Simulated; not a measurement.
Hs VII, 102 electrons, occupied as [Rn] 5f(5/2: 5, 7/2: 8) 6d(3/2: 3, 5/2: 0) (not the ground configuration). Calculated with a radial shooting solver on a logarithmic mesh with Libxc functionals: Dirac Kohn-Sham, relativistic LDA (MacDonald-Vosko exchange, VWN5 correlation), spin-unpolarised, spherical densities, finite nucleus; Fermi nuclear charge, rms radius 5.97 fm (estimated from 0.836 A^(1/3) + 0.57 fm).

Radial electron density D(r) = 4 pi r^2 rho(r):

| r (bohr) | D(r) (e/bohr) |
|---|---|
| 0.001133 | 65.41 |
| 0.001523 | 87.34 |
| 0.002048 | 113.0 |
| 0.002753 | 140.5 |
| 0.003701 | 165.8 |
| 0.004976 | 183.3 |
| 0.00669 | 187.3 |
| 0.008995 | 177.2 |
| 0.01209 | 162.4 |
| 0.01626 | 161.4 |
| 0.02186 | 185.1 |
| 0.02939 | 213.4 |
| 0.03951 | 208.4 |
| 0.05312 | 181.2 |
| 0.07142 | 193.2 |
| 0.09603 | 218.5 |
| 0.1291 | 176.1 |
| 0.1736 | 150.6 |
| 0.2334 | 168.0 |
| 0.3138 | 110.8 |
| 0.4218 | 66.82 |
| 0.5672 | 64.99 |
| 0.7625 | 44.05 |
| 1.025 | 24.52 |
| 1.378 | 11.92 |
| 1.853 | 3.767 |
| 2.491 | 0.6333 |
| 3.35 | 0.04411 |
| 4.504 | 0.0008523 |

D(r) has 5 maxima, at r = 0.00623, 0.0329, 0.0945, 0.224, 0.511 bohr, and minima at 0.0143, 0.0580, 0.163, 0.450 bohr, inside which lie 2.20, 10.67, 30.28, 63.80 electrons.

Time and hardware: the run behind this took 0.22 s (wall time) on one thread (processor not recorded).
